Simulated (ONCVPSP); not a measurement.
# Sm (Z = 62): ONCV pseudisation with PBEsol, fully relativistic reference atom.

Input for ONCVPSP 4.0.1:

```
# ATOM AND REFERENCE CONFIGURATION
# atsym  z   nc   nv     iexc    psfile
  Sm 62.00   10    5  -116133      upf
#
#   n    l    f
    1    0    2.00
    2    0    2.00
    2    1    6.00
    3    0    2.00
    3    1    6.00
    3    2   10.00
    4    0    2.00
    4    1    6.00
    4    2   10.00
    4    3    5.00
    5    0    2.00
    5    1    6.00
    5    2    1.00
    6    0    1.75
    6    1    0.25
#
# PSEUDOPOTENTIAL AND OPTIMIZATION
# lmax
    2
#
#   l,   rc,      ep,       ncon, nbas, qcut
    0    2.05    0.00    5    8    5.40
    1    2.35    0.00    4    7    7.00
    2    2.30    0.00    4    7    3.80
#
# LOCAL POTENTIAL
# lloc, lpopt,  rc(5),   dvloc0
    4    2    2.00    0.00
#
# VANDERBILT-KLEINMAN-BYLANDER PROJECTORs
# l, nproj, debl
    0    2    3.70
    1    2    0.70
    2    2    2.00
#
# MODEL CORE CHARGE
# icmod, fcfact, rcfact
    3    4.00    1.65
#
# LOG DERIVATIVE ANALYSIS
# epsh1, epsh2, depsh
   -3.00    5.00    0.02
#
# OUTPUT GRID
# rlmax, drl
    6.00    0.01
#
# TEST CONFIGURATIONS
# ncnf
    4
# nvcnf
#   n    l    f
    5
    5    0    2.00
    5    1    6.00
    5    2    1.00
    6    0    2.00
    6    1    0.00
#
    5
    5    0    2.00
    5    1    6.00
    5    2    1.00
    6    0    1.00
    6    1    0.00
#
    5
    5    0    2.00
    5    1    6.00
    5    2    1.00
    6    0    0.00
    6    1    0.00
#
    5
    5    0    2.00
    5    1    6.00
    5    2    0.00
    6    0    0.00
    6    1    0.00
#
```

Command:

```bash
oncvpspr.x < Sm.dat > Sm.out
```

Output (shortened: citation, most of the input echo, consistency checks and plot data are left out):

```
ONCVPSP  (Optimized Norm-Conservinng Vanderbilt PSeudopotential)
relativistic version 4.0.1

#   n    l    f        energy (Ha)
    1    0    2.00    -1.7132663D+03
    2    0    2.00    -2.8005880D+02
    2    1    6.00    -2.4334055D+02    -2.6547929D+02
    3    0    2.00    -6.1582615D+01
    3    1    6.00    -5.0828473D+01    -5.5309689D+01
    3    2   10.00    -3.8971472D+01    -3.9944786D+01
    4    0    2.00    -1.2442551D+01
    4    1    6.00    -9.0457950D+00    -1.0036401D+01
    4    2   10.00    -4.9056582D+00    -5.0834468D+00
    4    3    5.00    -2.9562466D-01    -3.1749250D-01
    5    0    2.00    -1.7268672D+00
    5    1    6.00    -9.2550211D-01    -1.0648868D+00
    5    2    1.00    -1.0712750D-01    -1.1645146D-01
    6    0    1.75    -1.5450809D-01
    6    1    0.25    -5.1830631D-02    -6.0341227D-02

Reference configufation results
  iterations    35
  all-electron total energy (Ha)   -1.04306903D+04

Begin loop to  construct optimized pseudo wave functions
and semi-local pseudopoentials for all angular momenta

Calculating optimized projector #   1

 for l=   0

    Fraction of norm inside rc  0.915852
    Optimizing pswf for qcut=   5.40 a_B^-1,  ecut=  14.58 Ha
    Residual kinetic energy error=  3.77D-04 Ha

    Energy error per electron        Cutoff
         Ha          eV             Ha
         0.01000     0.27211       10.30
         0.00100     0.02721       13.42
         0.00010     0.00272       32.00
         0.00001     0.00027       40.78

Calculating optimized projector #   2

 for l=   0

    Fraction of norm inside rc  0.049294
    Optimizing pswf for qcut=   5.40 a_B^-1,  ecut=  14.58 Ha
    Residual kinetic energy error=  1.09D-04 Ha

    Energy error per electron        Cutoff
         Ha          eV             Ha
         0.01000     0.27211        7.91
         0.00100     0.02721       11.65
         0.00010     0.00272       14.76
         0.00001     0.00027       34.08

Calculating optimized projector #   1

 for l=   1

    Fraction of norm inside rc  0.887014
    Optimizing pswf for qcut=   7.00 a_B^-1,  ecut=  24.47 Ha
    Residual kinetic energy error=  4.09D-08 Ha

    Energy error per electron        Cutoff
         Ha          eV             Ha
         0.01000     0.27211        4.92
         0.00100     0.02721       12.14
         0.00010     0.00272       15.74
         0.00001     0.00027       18.55

Calculating optimized projector #   2

 for l=   1

    Fraction of norm inside rc  0.029510
    Optimizing pswf for qcut=   7.00 a_B^-1,  ecut=  24.47 Ha
    Residual kinetic energy error=  4.47D-09 Ha

    Energy error per electron        Cutoff
         Ha          eV             Ha
         0.01000     0.27211        3.09
         0.00100     0.02721        5.44
         0.00010     0.00272       13.03
         0.00001     0.00027       16.70

Calculating optimized projector #   1

 for l=   1

    Fraction of norm inside rc  0.917909
    Optimizing pswf for qcut=   7.00 a_B^-1,  ecut=  24.47 Ha
    Residual kinetic energy error=  3.78D-08 Ha

    Energy error per electron        Cutoff
         Ha          eV             Ha
         0.01000     0.27211        5.18
         0.00100     0.02721       10.67
         0.00010     0.00272       15.23
         0.00001     0.00027       18.23

Calculating optimized projector #   2

 for l=   1

    Fraction of norm inside rc  0.032369
    Optimizing pswf for qcut=   7.00 a_B^-1,  ecut=  24.47 Ha
    Residual kinetic energy error=  6.17D-09 Ha

    Energy error per electron        Cutoff
         Ha          eV             Ha
         0.01000     0.27211        3.52
         0.00100     0.02721        5.51
         0.00010     0.00272       12.70
         0.00001     0.00027       16.70

   Wellstate for l =  2  n =  7 kap= -3
     eigenvalue =   1.8929
     asymptotic potential =   2.3929
     half-point radius =  4.3652

Calculating optimized projector #   1

 for l=   2

    Fraction of norm inside rc  0.399999
    Optimizing pswf for qcut=   3.80 a_B^-1,  ecut=   7.22 Ha
    Residual kinetic energy error=  1.02D-03 Ha

    Energy error per electron        Cutoff
         Ha          eV             Ha
         0.01000     0.27211        5.19
         0.00100     0.02721        7.28
         0.00010     0.00272       15.84
         0.00001     0.00027       29.80

Calculating optimized projector #   2

 for l=   2

    Fraction of norm inside rc  0.140460
    Optimizing pswf for qcut=   3.80 a_B^-1,  ecut=   7.22 Ha
    Residual kinetic energy error=  7.07D-03 Ha

    Energy error per electron        Cutoff
         Ha          eV             Ha
         0.01000     0.27211        6.90
         0.00100     0.02721        9.25
         0.00010     0.00272       16.38
         0.00001     0.00027       28.03

   Wellstate for l =  2  n =  7 kap=  2
     eigenvalue =   1.8835

Calculating optimized projector #   1

 for l=   2

    Fraction of norm inside rc  0.425133
    Optimizing pswf for qcut=   3.80 a_B^-1,  ecut=   7.22 Ha
    Residual kinetic energy error=  1.39D-03 Ha

    Energy error per electron        Cutoff
         Ha          eV             Ha
         0.01000     0.27211        5.41
         0.00100     0.02721        7.57
         0.00010     0.00272       22.37
         0.00001     0.00027       30.89

Calculating optimized projector #   2

 for l=   2

    Fraction of norm inside rc  0.141972
    Optimizing pswf for qcut=   3.80 a_B^-1,  ecut=   7.22 Ha
    Residual kinetic energy error=  8.72D-03 Ha

    Energy error per electron        Cutoff
         Ha          eV             Ha
         0.01000     0.27211        7.09
         0.00100     0.02721        9.51
         0.00010     0.00272       16.99
         0.00001     0.00027       29.02

Construct Vanderbilt / Kleinmman-Bylander projectors

B matrix Hermiticity error, ll=  0  kap= -1
   1   2    1.2625D-04

  Orthonormal projector coefficients  7.3672E+00 -5.6508E-01

B matrix Hermiticity error, ll=  1  kap= -2
   1   2    4.0172D-05

  Orthonormal projector coefficients  1.7350E+00 -2.7600E-01

B matrix Hermiticity error, ll=  1  kap=  1
   1   2    5.1001D-05

  Orthonormal projector coefficients  1.2935E+00 -4.6980E-01

B matrix Hermiticity error, ll=  2  kap= -3
   1   2   -1.2159D-04

  Orthonormal projector coefficients  2.9322E-01 -2.3406E-01

B matrix Hermiticity error, ll=  2  kap=  2
   1   2   -1.2555D-04

  Orthonormal projector coefficients  3.5658E-01 -2.9848E-01

 Orthonormal scalar projector coefficients, l =  1
  1.5777E+00 -3.3063E-01  2.2775E-04 -1.7474E-05

 Orthonormal spin-orbit projector coefficients, l =  1
  4.2538E-01 -1.0767E-02  9.1377E-03 -1.9840E-04

 Orthonormal scalar projector coefficients, l =  2
  3.1045E-01 -2.5931E-01  7.5918E-03 -2.2714E-06

 Orthonormal spin-orbit projector coefficients, l =  2
 -5.5497E-02  3.8182E-02  1.7753E-02 -1.6400E-05

Model core correction analysis
  based on d2Exc/dn_idn_j

d2excae - all-electron derivatives

   -2.094524D-02   -1.800255D-02   -6.873575D-03   -1.413011D-03
   -7.088937D-04
   -1.800261D-02   -1.765006D-02   -9.472896D-03   -2.356450D-03
   -8.417640D-04
   -6.873563D-03   -9.472777D-03   -1.432738D-02   -1.281728D-02
   -7.521431D-03
   -1.412956D-03   -2.356215D-03   -1.281402D-02   -2.166979D-02
   -1.757844D-02
   -7.089035D-04   -8.417266D-04   -7.515859D-03   -1.757049D-02
   -2.384674D-02

d2excps - pseudofunction derivatives with no core correction

   -3.709278D-02   -3.048030D-02   -1.081974D-02   -2.557996D-03
   -1.268180D-03
   -3.048119D-02   -2.788998D-02   -1.393130D-02   -3.566037D-03
   -1.271669D-03
   -1.081989D-02   -1.393101D-02   -1.919588D-02   -1.563136D-02
   -8.714303D-03
   -2.558009D-03   -3.565632D-03   -1.562610D-02   -2.542586D-02
   -2.013347D-02
   -1.268296D-03   -1.271658D-03   -8.705244D-03   -2.012161D-02
   -2.716811D-02

rms 2nd derivative error    5.779249E-03

rmatch, rhocmatch    1.1507    4.4736

Teter function model core charge with specified parameters

d2excps - pseudofunction derivatives with core correction

   -2.186502D-02   -1.907064D-02   -7.970319D-03   -1.650000D-03
   -7.357415D-04
   -1.907063D-02   -1.884406D-02   -1.122561D-02   -2.966634D-03
   -9.069769D-04
   -7.970127D-03   -1.122531D-02   -1.788377D-02   -1.543719D-02
   -8.635924D-03
   -1.649880D-03   -2.966325D-03   -1.543174D-02   -2.524163D-02
   -2.007537D-02
   -7.357502D-04   -9.069365D-04   -8.626740D-03   -2.006346D-02
   -2.714264D-02

rms 2nd derivative error    1.776282E-03

Pseudoatom total energy  -36.059067

Diagnostic tests using Vanderbilt-Kleinman-Bylander pseudopotentials
  relativistic with J = L +/- 1/2 projectors

   l  kap   rcore       rmatch      e in        delta e    norm test   slope test

   0  -1   2.0557779   2.1181958  -1.7268672  -0.0000004   1.0001321   1.0001303
   0  -1   2.0557779   2.1181958  -0.1545081   0.0000019   1.0000300   1.0000263

   1  -2   2.3590098   2.4306345  -0.9255021  -0.0000008   1.0000933   1.0000988
   1   1   2.3590098   2.4306345  -1.0648868   0.0000004   1.0001065   1.0001052
   1  -2   2.3590098   2.4306345  -0.0518306   0.0000006   1.0000219   1.0000191
   1   1   2.3590098   2.4306345  -0.0603412   0.0000017   1.0000322   1.0000290

   2  -3   2.3032327   2.3731639  -0.1071275  -0.0000003   1.0000312   1.0000638
   2   2   2.3032327   2.3731639  -0.1164515   0.0000045   1.0000369   1.0000341
   2  -3   2.3032327   2.3731639   1.8928725   0.0000231   1.0002010   1.0002010
   2   2   2.3032327   2.3731639   1.8830152   0.0000279   1.0002037   1.0002037

Diagnostic tests using Vanderbilt-Kleinman-Bylander pseudopotentials
  relativistic with scalar and spin-orbit non-local projectors

   l  kap   rcore       rmatch      e in        delta e    norm test   slope test

   0  -1   2.0557779   2.1181958  -1.7268672  -0.0000004   1.0001321   1.0001303
   0  -1   2.0557779   2.1181958  -0.1545081   0.0000019   1.0000300   1.0000263

   1  -2   2.3590098   2.4306345  -0.9255021  -0.0000306   1.0000850   1.0000641
   1   1   2.3590098   2.4306345  -1.0648868  -0.0000270   1.0000912   1.0000702
   1  -2   2.3590098   2.4306345  -0.0518306   0.0000006   1.0000209   1.0000188
   1   1   2.3590098   2.4306345  -0.0603412   0.0000016   1.0000306   1.0000292

   2  -3   2.3032327   2.3731639  -0.1071275  -0.0000003   1.0000312   1.0000639
   2   2   2.3032327   2.3731639  -0.1164515   0.0000045   1.0000369   1.0000340
   2  -3   2.3032327   2.3731639   1.8928725   0.0000241   1.0002007   1.0002007
   2   2   2.3032327   2.3731639   1.8830152   0.0000266   1.0002040   1.0002040

Ghost test for J = L + 1/2

 Testing for bound ghosts
   n   l    E NL Schr. Eq   E Basis Diag.   E Cutoff

   1   0       -1.726868       -1.726867     62.48
   2   0       -0.154506       -0.110485     62.48

   2   1       -0.925503       -0.925500     40.27
   3   1       -0.051830        0.008339     40.27

   3   2       -0.107128       -0.101063     48.51

 Testing for highly-localized positive-energy ghosts
       l    <radius>/rc     E Basis Diag.   E Cutoff

       0        0.883355       12.649724     62.48  WARNING - GHOST(+)

Ghost test for J = L - 1/2

 Testing for bound ghosts
   n   l    E NL Schr. Eq   E Basis Diag.   E Cutoff

   1   0       -1.726868       -1.726867     62.48
   2   0       -0.154506       -0.110485     62.48

   2   1       -1.064886       -1.064885     40.27
   3   1       -0.060340       -0.009795     40.27

   3   2       -0.116447       -0.111246     48.51

 Testing for highly-localized positive-energy ghosts
       l    <radius>/rc     E Basis Diag.   E Cutoff

       0        0.883355       12.649724     62.48  WARNING - GHOST(+)

Test configuration 0

   n   l kap    f        eae           eps        diff
   1   0  -1  2.0000-1713.26634402
   2   0  -1  2.0000 -280.05880175
   2   1  -2  4.0000 -243.34055489
   2   1   1  2.0000 -265.47929381
   3   0  -1  2.0000  -61.58261507
   3   1  -2  4.0000  -50.82847254
   3   1   1  2.0000  -55.30968930
   3   2  -3  6.0000  -38.97147248
   3   2   2  4.0000  -39.94478560
   4   0  -1  2.0000  -12.44255128
   4   1  -2  4.0000   -9.04579503
   4   1   1  2.0000  -10.03640076
   4   2  -3  6.0000   -4.90565824
   4   2   2  4.0000   -5.08344682
   4   3  -4  2.8571   -0.29562466
   4   3   3  2.1429   -0.31749250
   5   0  -1  2.0000   -1.72686718   -1.72686757   -3.87E-07
   5   1  -2  4.0000   -0.92550211   -0.92550296   -8.49E-07
   5   1   1  2.0000   -1.06488682   -1.06488639    4.31E-07
   5   2  -3  0.6000   -0.10712750   -0.10712777   -2.73E-07
   5   2   2  0.4000   -0.11645146   -0.11644699    4.47E-06
   6   0  -1  1.7500   -0.15450809   -0.15450616    1.93E-06
   6   1  -2  0.1667   -0.05183063   -0.05183006    5.69E-07
   6   1   1  0.0833   -0.06034123   -0.06033953    1.70E-06

    Total energies and differences
      AE_ref= -1.04306903E+04  AE_tst= -1.04306903E+04  dif=  0.00E+00
      PS_ref= -3.60590671E+01  PS_tst= -3.60590671E+01  dif=  0.00E+00
      PSP excitation error=  0.00E+00

Test configuration 1

   n   l kap    f        eae           eps        diff
   1   0  -1  2.0000-1713.25447782
   2   0  -1  2.0000 -280.04706317
   2   1  -2  4.0000 -243.32881825
   2   1   1  2.0000 -265.46755247
   3   0  -1  2.0000  -61.57089977
   3   1  -2  4.0000  -50.81675787
   3   1   1  2.0000  -55.29797317
   3   2  -3  6.0000  -38.95975792
   3   2   2  4.0000  -39.93307075
   4   0  -1  2.0000  -12.43080556
   4   1  -2  4.0000   -9.03404569
   4   1   1  2.0000  -10.02465468
   4   2  -3  6.0000   -4.89390965
   4   2   2  4.0000   -5.07169898
   4   3  -4  2.8571   -0.28389715
   4   3   3  2.1429   -0.30576097
   5   0  -1  2.0000   -1.71502735   -1.71484805    1.79E-04
   5   1  -2  4.0000   -0.91381391   -0.91370625    1.08E-04
   5   1   1  2.0000   -1.05312861   -1.05299353    1.35E-04
   5   2  -3  0.6000   -0.09783854   -0.09781862    1.99E-05
   5   2   2  0.4000   -0.10699577   -0.10696837    2.74E-05
   6   0  -1  2.0000   -0.14768814   -0.14767782    1.03E-05
   6   1  -2  0.0000   -0.04611008   -0.04611008    0.00E+00
   6   1   1  0.0000   -0.05446071   -0.05446071    0.00E+00

    Total energies and differences
      AE_ref= -1.04306903E+04  AE_tst= -1.04307151E+04  dif= -2.48E-02
      PS_ref= -3.60590671E+01  PS_tst= -3.60838915E+01  dif= -2.48E-02
      PSP excitation error= -8.19E-07

Test configuration 2

   n   l kap    f        eae           eps        diff
   1   0  -1  2.0000-1713.48471019
   2   0  -1  2.0000 -280.27609282
   2   1  -2  4.0000 -243.55790151
   2   1   1  2.0000 -265.69669970
   3   0  -1  2.0000  -61.79959071
   3   1  -2  4.0000  -51.04545155
   3   1   1  2.0000  -55.52668487
   3   2  -3  6.0000  -39.18844239
   3   2   2  4.0000  -40.16176019
   4   0  -1  2.0000  -12.65954461
   4   1  -2  4.0000   -9.26279938
   4   1   1  2.0000  -10.25339611
   4   2  -3  6.0000   -5.12263221
   4   2   2  4.0000   -5.30042157
   4   3  -4  2.8571   -0.51238670
   4   3   3  2.1429   -0.53427542
   5   0  -1  2.0000   -1.94376235   -1.94480491   -1.04E-03
   5   1  -2  4.0000   -1.14203391   -1.14270979   -6.76E-04
   5   1   1  2.0000   -1.28161452   -1.28243575   -8.21E-04
   5   2  -3  0.6000   -0.30938962   -0.30954617   -1.57E-04
   5   2   2  0.4000   -0.31998989   -0.32015728   -1.67E-04
   6   0  -1  1.0000   -0.33220654   -0.33225574   -4.92E-05
   6   1  -2  0.0000   -0.20274651   -0.20274651    0.00E+00
   6   1   1  0.0000   -0.21629823   -0.21629823    0.00E+00

    Total energies and differences
      AE_ref= -1.04306903E+04  AE_tst= -1.04304768E+04  dif=  2.13E-01
      PS_ref= -3.60590671E+01  PS_tst= -3.58455505E+01  dif=  2.14E-01
      PSP excitation error= -1.91E-05

Test configuration 3

   n   l kap    f        eae           eps        diff
   1   0  -1  2.0000-1713.75377457
   2   0  -1  2.0000 -280.54332601
   2   1  -2  4.0000 -243.82522300
   2   1   1  2.0000 -265.96412416
   3   0  -1  2.0000  -62.06598838
   3   1  -2  4.0000  -51.31185338
   3   1   1  2.0000  -55.79312820
   3   2  -3  6.0000  -39.45487858
   3   2   2  4.0000  -40.42821018
   4   0  -1  2.0000  -12.92600376
   4   1  -2  4.0000   -9.52930674
   4   1   1  2.0000  -10.51986918
   4   2  -3  6.0000   -5.38912687
   4   2   2  4.0000   -5.56691091
   4   3  -4  2.8571   -0.77826868
   4   3   3  2.1429   -0.80021231
   5   0  -1  2.0000   -2.20984166   -2.21341572   -3.57E-03
   5   1  -2  4.0000   -1.40597675   -1.40842092   -2.44E-03
   5   1   1  2.0000   -1.54646346   -1.54934979   -2.89E-03
   5   2  -3  0.6000   -0.54980879   -0.55059154   -7.83E-04
   5   2   2  0.4000   -0.56204121   -0.56287855   -8.37E-04
   6   0  -1  0.0000   -0.53152275   -0.53152275    0.00E+00
   6   1  -2  0.0000   -0.37464573   -0.37464573    0.00E+00
   6   1   1  0.0000   -0.39346241   -0.39346241    0.00E+00

    Total energies and differences
      AE_ref= -1.04306903E+04  AE_tst= -1.04300462E+04  dif=  6.44E-01
      PS_ref= -3.60590671E+01  PS_tst= -3.54149179E+01  dif=  6.44E-01
      PSP excitation error= -2.23E-05

Test configuration 4

psatom_r: WARNING lschvkbb convergence error n,l,kap,iter=   3   1  -2

ea(ii),et,emin,emax -5.698221E-02 -6.268044E-02 -6.268044E-02 -6.268044E-02
run_config_r: WARNING for fully non-local PS atom,
 WARNING no output for configuration 5
```

The run took about 7.4 s on one core of a shared server CPU.
